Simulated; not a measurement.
The numbers below are computed, except where a source is named.
At77+, configuration [He] 2s2 2p4 (the NIST ground configuration).

Code: a radial shooting solver on a logarithmic mesh with Libxc functionals. Model: scalar-relativistic Kohn-Sham, PBE, spin-polarised, spherical densities, finite nucleus; open shells are filled with parallel spins first (spin-orbit coupling, left out, can overturn this in heavy ions); Fermi nuclear charge, rms radius 5.5391 fm.

Energy parts (eV):
part                      energy
total                 -366156.74
kinetic                442765.75
electron-nucleus      -823139.48
Hartree                 17898.77
exchange-correlation    -3681.79

Orbitals (lengths in bohr, moments of r in powers of bohr; r(max) is where P^2 peaks):
orbital  occ.  eigenvalue (eV)    r(max)
1s up       1        -104363.4  0.009296
1s down     1        -104325.6  0.009294
2s up       1        -25125.03   0.05361
2s down     1        -25061.14   0.05364
2p up       3        -22627.08   0.04467
2p down     1        -22553.88   0.04472

The highest occupied level is 2p down at -22554 eV. The spin density at the nucleus is -385 e/bohr^3 (1s -1060, 2s 675). Spin moment in Bohr magnetons: 2. The electron density at the nucleus is 3.695e+06 e/bohr^3 (large components only). The density falls to 0.001 e/bohr^3 at r = 0.27 bohr. For comparison, the ionisation energy in NIST's Atomic Spectra Database is 22030 eV (theoretical). In exact Kohn-Sham theory the highest level is minus the ionisation energy, but local and semilocal functionals leave it too shallow, through self-interaction and a potential that decays too fast; potentials with the right tail come closer.

Time and hardware: the run behind this took 0.11 s on one thread (processor not recorded).
